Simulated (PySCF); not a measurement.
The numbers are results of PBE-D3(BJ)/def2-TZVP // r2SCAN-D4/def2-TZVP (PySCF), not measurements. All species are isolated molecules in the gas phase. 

Reference species (SMILES): `F[Si](F)(F)N` (neutral, multiplicity 1).

```
Item           Result
-------------  ------
dipole moment  2.79 D
```

Changed species: `F[Si](C)(F)F` (whole molecule; the reference has whole molecule).

Problem. Predict the effect on the dipole moment.

Solution. the dipole moment falls by 0.48 D, to 2.31 D.
